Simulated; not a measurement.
Nudged elastic band run: ClH8NOSi2

input.yaml

```yaml
crystal:
  periodic: [false, false, false]
  atoms:
    - { symbol: Si, position_ang: [0.348723, 0.108524, -0.104409] }
    - { symbol: Cl, position_ang: [-0.046619, -0.293908, 1.947429] }
    - { symbol: H, position_ang: [1.839896, 0.218787, -0.199798] }
    - { symbol: "N", position_ang: [-0.373555, 1.541931, -0.66235] }
    - { symbol: H, position_ang: [-1.403369, 1.548203, -0.568523] }
    - { symbol: H, position_ang: [0.062126, 2.451454, -0.486325] }
    - { symbol: H, position_ang: [-0.205994, -1.089926, -0.810685] }
    - { symbol: O, position_ang: [-2.650656, 0.357632, 0.502555] }
    - { symbol: Si, position_ang: [-3.485284, -1.042145, 0.116945] }
    - { symbol: H, position_ang: [-2.543965, -2.170058, -0.233525] }
    - { symbol: H, position_ang: [-4.367954, -1.491636, 1.253797] }
    - { symbol: H, position_ang: [-4.332333, -0.699807, -1.073807] }
    - { symbol: H, position_ang: [-2.012216, 0.257649, 1.254497] }
basis:
  gaussian: { orbitals: def2-SVP }
hamiltonian:
  xc: lda
neb:
  order_check: false
  images: 5
  f_tol: 0.05
  max_iterations: 60
  final_atoms:
    - { symbol: Si, position_ang: [-0.34384302, -0.06716924, -0.5095262] }
    - { symbol: Cl, position_ang: [-0.85149412, 1.21124237, 2.57718996] }
    - { symbol: H, position_ang: [0.89268459, -0.56680396, 0.16376028] }
    - { symbol: "N", position_ang: [-0.33890749, 1.6284588, -0.64492735] }
    - { symbol: H, position_ang: [-0.91612, 2.1073668, -1.34163216] }
    - { symbol: H, position_ang: [-0.26183186, 2.15425436, 0.23808034] }
    - { symbol: H, position_ang: [-0.5669715, -0.66047952, -1.87305938] }
    - { symbol: O, position_ang: [-1.61502332, -0.65484216, 0.47938845] }
    - { symbol: Si, position_ang: [-3.12229978, -1.2902105, 0.09797146] }
    - { symbol: H, position_ang: [-2.96584077, -2.67235478, -0.47401721] }
    - { symbol: H, position_ang: [-3.91280238, -1.33308948, 1.37279327] }
    - { symbol: H, position_ang: [-3.81217796, -0.41121323, -0.91287404] }
    - { symbol: H, position_ang: [-1.35657239, 0.25154055, 1.7626536] }
  initial_path:
    images:
      - { positions_ang: [[0.348723, 0.108524, -0.104409], [-0.046619, -0.293908, 1.947429], [1.839896, 0.218787, -0.199798], [-0.373555, 1.541931, -0.66235], [-1.403369, 1.548203, -0.568523], [0.062126, 2.451454, -0.486325], [-0.205994, -1.089926, -0.810685], [-2.650656, 0.357632, 0.502555], [-3.485284, -1.042145, 0.116945], [-2.543965, -2.170058, -0.233525], [-4.367954, -1.491636, 1.253797], [-4.332333, -0.699807, -1.073807], [-2.012216, 0.257649, 1.254497]] }
      - { positions_ang: [[0.23247335, 0.07636125, -0.0681002], [-0.03329597, -0.20567281, 2.12634123], [1.6859407, 0.15593907, -0.2924545], [-0.53789235, 1.52817607, -0.63464216], [-1.56407026, 1.51306066, -0.66756573], [-0.07615133, 2.44304042, -0.53520711], [-0.36319344, -1.11866362, -0.70823056], [-2.39398243, 0.23436785, 0.54286327], [-3.36084223, -1.00146016, 0.05439507], [-2.56275539, -2.19287187, -0.3001542], [-4.31385775, -1.35084982, 1.13084093], [-4.08875924, -0.54737824, -1.13844319], [-1.79481365, 0.1626512, 1.42615815]] }
      - { positions_ang: [[0.1162237, 0.0441985, -0.03179139], [-0.01997295, -0.11743762, 2.30525345], [1.53198539, 0.09309114, -0.385111], [-0.70222969, 1.51442115, -0.60693432], [-1.72477152, 1.47791832, -0.76660845], [-0.21442866, 2.43462684, -0.58408922], [-0.52039287, -1.14740125, -0.60577613], [-2.13730887, 0.11110371, 0.58317155], [-3.23640047, -0.96077532, -0.00815486], [-2.58154579, -2.21568574, -0.3667834], [-4.2597615, -1.21006365, 1.00788485], [-3.84518548, -0.39494947, -1.20307937], [-1.5774113, 0.0676534, 1.5978193]] }
      - { positions_ang: [[-2.594e-05, 0.01203576, 0.00451741], [-0.00664992, -0.02920243, 2.48416568], [1.37803009, 0.03024321, -0.4777675], [-0.86656704, 1.50066622, -0.57922648], [-1.88547278, 1.44277597, -0.86565118], [-0.35270599, 2.42621325, -0.63297133], [-0.67759231, -1.17613887, -0.50332169], [-1.8806353, -0.01216044, 0.62347982], [-3.1119587, -0.92009048, -0.07070478], [-2.60033618, -2.23849962, -0.43341261], [-4.20566524, -1.06927747, 0.88492878], [-3.60161172, -0.24252071, -1.26771556], [-1.36000895, -0.02734441, 1.76948044]] }
      - { positions_ang: [[-0.11463164, -0.01436591, -0.16683046], [-0.28826465, 0.38427917, 2.51517377], [1.21624826, -0.16877251, -0.26392491], [-0.69068052, 1.54326375, -0.60112677], [-1.56235519, 1.66430625, -1.02431151], [-0.32241461, 2.33556029, -0.34262077], [-0.6407187, -1.00425242, -0.95990092], [-1.79209798, -0.22638768, 0.57544936], [-3.11540573, -1.04346382, -0.01447937], [-2.72217104, -2.383118, -0.44694747], [-4.10804429, -1.15721481, 1.04755028], [-3.67180047, -0.29875155, -1.14943505], [-1.35886343, 0.06561724, 1.76720483]] }
      - { positions_ang: [[-0.22923733, -0.04076758, -0.33817833], [-0.56987939, 0.79776077, 2.54618186], [1.05446642, -0.36778823, -0.05008231], [-0.51479401, 1.58586127, -0.62302706], [-1.2392376, 1.88583652, -1.18297183], [-0.29212324, 2.24490733, -0.05227022], [-0.6038451, -0.83236597, -1.41648015], [-1.70356065, -0.44061492, 0.5274189], [-3.11885275, -1.16683716, 0.04174605], [-2.84400591, -2.52773639, -0.46048234], [-4.01042333, -1.24515215, 1.21017178], [-3.74198921, -0.35498239, -1.03115455], [-1.35771791, 0.1585789, 1.76492921]] }
      - { positions_ang: [[-0.34384302, -0.06716924, -0.5095262], [-0.85149412, 1.21124237, 2.57718996], [0.89268459, -0.56680396, 0.16376028], [-0.33890749, 1.6284588, -0.64492735], [-0.91612, 2.1073668, -1.34163216], [-0.26183186, 2.15425436, 0.23808034], [-0.5669715, -0.66047952, -1.87305938], [-1.61502332, -0.65484216, 0.47938845], [-3.12229978, -1.2902105, 0.09797146], [-2.96584077, -2.67235478, -0.47401721], [-3.91280238, -1.33308948, 1.37279327], [-3.81217796, -0.41121323, -0.91287404], [-1.35657239, 0.25154055, 1.7626536]] }
```

Command:

```bash
$ dft run input.yaml --threads 4 --pin off --max-ram 5120MiB --backend cpu --events-out ev --progress --plain --runs-dir out
```

Output, in part (warnings, iteration lines, the closing report on the highest movable image, with atoms numbered from 0):

```
NEB end point (image 0): max|allowed force component| = 1.522e-2 eV/Å (the criterion of neb.relax_end_points is 1.000e-2)
NEB end point (image 6): max|allowed force component| = 1.603e-2 eV/Å (the criterion of neb.relax_end_points is 1.000e-2)
NEB iter   1: max|band force component| = 6.068e0 eV/Å  barrier→ = 2.7591 eV  barrier← = 2.7673 eV  Δτ_max = 0.2000 Å  (190 SCF iters)
NEB iter   2: max|band force component| = 2.385e0 eV/Å  barrier→ = 1.2097 eV  barrier← = 1.2178 eV  Δτ_max = 0.2000 Å  (163 SCF iters)
NEB iter   3: max|band force component| = 1.148e0 eV/Å  barrier→ = 1.0134 eV  barrier← = 1.0215 eV  Δτ_max = 0.2000 Å  (145 SCF iters)
NEB iter   4: max|band force component| = 6.961e-1 eV/Å  barrier→ = 0.9161 eV  barrier← = 0.9242 eV  Δτ_max = 0.1646 Å  (143 SCF iters)
NEB iter   5: max|band force component| = 4.041e-1 eV/Å  barrier→ = 0.8651 eV  barrier← = 0.8732 eV  CI = image 3  Δτ_max = 0.0946 Å  (142 SCF iters)
NEB iter   6: max|band force component| = 2.672e-1 eV/Å  barrier→ = 0.8511 eV  barrier← = 0.8593 eV  CI = image 3  Δτ_max = 0.0982 Å  (143 SCF iters)
NEB iter   7: max|band force component| = 1.445e-1 eV/Å  barrier→ = 0.8401 eV  barrier← = 0.8483 eV  CI = image 3  Δτ_max = 0.0602 Å  (143 SCF iters)
NEB iter   8: max|band force component| = 1.208e-1 eV/Å  barrier→ = 0.8334 eV  barrier← = 0.8416 eV  CI = image 3  Δτ_max = 0.1206 Å  (143 SCF iters)
NEB iter   9: max|band force component| = 1.906e-1 eV/Å  barrier→ = 0.8210 eV  barrier← = 0.8292 eV  CI = image 3  Δτ_max = 0.0613 Å  (142 SCF iters)
NEB iter  10: max|band force component| = 1.000e-1 eV/Å  barrier→ = 0.8111 eV  barrier← = 0.8192 eV  CI = image 3  Δτ_max = 0.0611 Å  (142 SCF iters)
NEB iter  11: max|band force component| = 1.860e-1 eV/Å  barrier→ = 0.8006 eV  barrier← = 0.8088 eV  CI = image 3  Δτ_max = 0.0304 Å  (138 SCF iters)
NEB iter  12: max|band force component| = 1.063e-1 eV/Å  barrier→ = 0.7972 eV  barrier← = 0.8054 eV  CI = image 3  Δτ_max = 0.0305 Å  (139 SCF iters)
NEB iter  13: max|band force component| = 1.333e-1 eV/Å  barrier→ = 0.7945 eV  barrier← = 0.8026 eV  CI = image 3  Δτ_max = 0.0152 Å  (143 SCF iters)
NEB iter  14: max|band force component| = 1.328e-1 eV/Å  barrier→ = 0.7924 eV  barrier← = 0.8005 eV  CI = image 3  Δτ_max = 0.0152 Å  (144 SCF iters)
NEB iter  15: max|band force component| = 1.345e-1 eV/Å  barrier→ = 0.7899 eV  barrier← = 0.7981 eV  CI = image 3  Δτ_max = 0.0305 Å  (145 SCF iters)
NEB iter  16: max|band force component| = 1.182e-1 eV/Å  barrier→ = 0.7851 eV  barrier← = 0.7932 eV  CI = image 3  Δτ_max = 0.0305 Å  (141 SCF iters)
NEB iter  17: max|band force component| = 1.279e-1 eV/Å  barrier→ = 0.7797 eV  barrier← = 0.7879 eV  CI = image 3  Δτ_max = 0.0305 Å  (142 SCF iters)
NEB iter  18: max|band force component| = 1.227e-1 eV/Å  barrier→ = 0.7746 eV  barrier← = 0.7828 eV  CI = image 3  Δτ_max = 0.0612 Å  (143 SCF iters)
NEB iter  19: max|band force component| = 1.222e-1 eV/Å  barrier→ = 0.7648 eV  barrier← = 0.7730 eV  CI = image 3  Δτ_max = 0.1222 Å  (141 SCF iters)
NEB iter  20: max|band force component| = 1.637e-1 eV/Å  barrier→ = 0.7496 eV  barrier← = 0.7578 eV  CI = image 3  Δτ_max = 0.1223 Å  (142 SCF iters)
NEB iter  21: max|band force component| = 2.891e-1 eV/Å  barrier→ = 0.7402 eV  barrier← = 0.7484 eV  CI = image 3  Δτ_max = 0.1234 Å  (142 SCF iters)
NEB iter  22: max|band force component| = 1.312e0 eV/Å  barrier→ = 0.7980 eV  barrier← = 0.8061 eV  CI = image 3  Δτ_max = 0.0608 Å  (143 SCF iters)
NEB iter  23: max|band force component| = 1.360e0 eV/Å  barrier→ = 0.8028 eV  barrier← = 0.8110 eV  CI = image 3  Δτ_max = 0.0950 Å  (142 SCF iters)
NEB iter  24: max|band force component| = 2.962e-1 eV/Å  barrier→ = 0.7826 eV  barrier← = 0.7907 eV  CI = image 3  Δτ_max = 0.0961 Å  (143 SCF iters)
NEB iter  25: max|band force component| = 1.803e-1 eV/Å  barrier→ = 0.7719 eV  barrier← = 0.7801 eV  CI = image 3  Δτ_max = 0.0776 Å  (144 SCF iters)
NEB iter  26: max|band force component| = 1.090e-1 eV/Å  barrier→ = 0.7693 eV  barrier← = 0.7774 eV  CI = image 3  Δτ_max = 0.0540 Å  (141 SCF iters)
NEB iter  27: max|band force component| = 6.275e-2 eV/Å  barrier→ = 0.7655 eV  barrier← = 0.7736 eV  CI = image 3  Δτ_max = 0.0379 Å  (142 SCF iters)
NEB iter  28: max|band force component| = 4.170e-2 eV/Å  barrier→ = 0.7651 eV  barrier← = 0.7733 eV  CI = image 3  Δτ_max = 0.0189 Å  (144 SCF iters)
NEB iter  29: max|band force component| = 5.403e-2 eV/Å  barrier→ = 0.7650 eV  barrier← = 0.7731 eV  CI = image 3  Δτ_max = 0.0189 Å  (29 SCF iters)
NEB iter  30: max|band force component| = 6.066e-2 eV/Å  barrier→ = 0.7651 eV  barrier← = 0.7733 eV  CI = image 3  Δτ_max = 0.0095 Å  (144 SCF iters)
NEB iter  31: max|band force component| = 2.859e-2 eV/Å  barrier→ = 0.7650 eV  barrier← = 0.7731 eV  CI = image 3  Δτ_max = 0.0000 Å  (282 SCF iters)
Total energy: -31803.32240800 eV, -1168.7505414278 hartree
Atom 0 at    -0.257682     0.198328    -0.168560 Å, force     0.005377    -0.001929    -0.025825 eV/Å
Atom 1 at     0.093802     0.359046     2.030969 Å, force    -0.009440    -0.007495    -0.001575 eV/Å
Atom 2 at     1.066809    -0.509589    -0.321387 Å, force     0.006332     0.004952    -0.001419 eV/Å
Atom 3 at    -0.287111     1.842561    -0.620763 Å, force     0.002063    -0.021764     0.013727 eV/Å
Atom 4 at    -0.982178     2.193338    -1.282378 Å, force     0.000626     0.008906     0.004074 eV/Å
Atom 5 at     0.077818     2.557858     0.013487 Å, force    -0.002350     0.009848    -0.012145 eV/Å
Atom 6 at    -1.048778    -0.508082    -1.270724 Å, force     0.005869     0.000525     0.006351 eV/Å
Atom 7 at    -2.197371    -0.099575     0.723215 Å, force    -0.004137     0.025585    -0.000364 eV/Å
Atom 8 at    -3.212430    -1.333783     0.157231 Å, force     0.004379    -0.003272     0.007150 eV/Å
Atom 9 at    -2.470712    -2.636925     0.049523 Å, force    -0.001045    -0.000439     0.002199 eV/Å
Atom 10 at    -4.343716    -1.462065     1.138144 Å, force    -0.001618    -0.000352    -0.000388 eV/Å
Atom 11 at    -3.713832    -0.895039    -1.183846 Å, force     0.001418    -0.000996    -0.001100 eV/Å
Atom 12 at    -1.895819    -0.009373     1.670889 Å, force    -0.007472    -0.013570     0.009313 eV/Å
Dipole moment:    -0.602023     0.081461    -0.098695 e Å
```

The run converged. The band force fell under the threshold earlier too, but the program's further tests of the path sent the band on. A vibrational analysis at the climbing image gives one clearly imaginary mode, 240i cm⁻¹: a first-order saddle point. The orbitals stay closed-shell, which can raise the energy where a bond breaks towards radicals; this wasn't checked here.

Final band (atoms are numbered from 1 in the order of the input):

```
image  path coordinate (Å)  energy (eV)  Si1–Cl2 (Å)  O8–H13 (Å)  Si1–O8 (Å)
    0                 0.00         0.00         2.13        0.99        3.07
    1                 1.04         0.03         2.13        0.99        2.95
    2                 2.09         0.31         2.13        0.99        2.80
    3                 3.13         0.76         2.23        1.00        2.16
    4                 4.31         0.22         2.93        1.43        1.75
    5                 5.50        -0.01         3.42        1.60        1.71
    6                 6.68        -0.01         3.38        1.59        1.71
```

Run time: 2.4 min on 4 threads of Arm Neoverse V1, with other jobs on the host, peak memory 0.17 GiB.
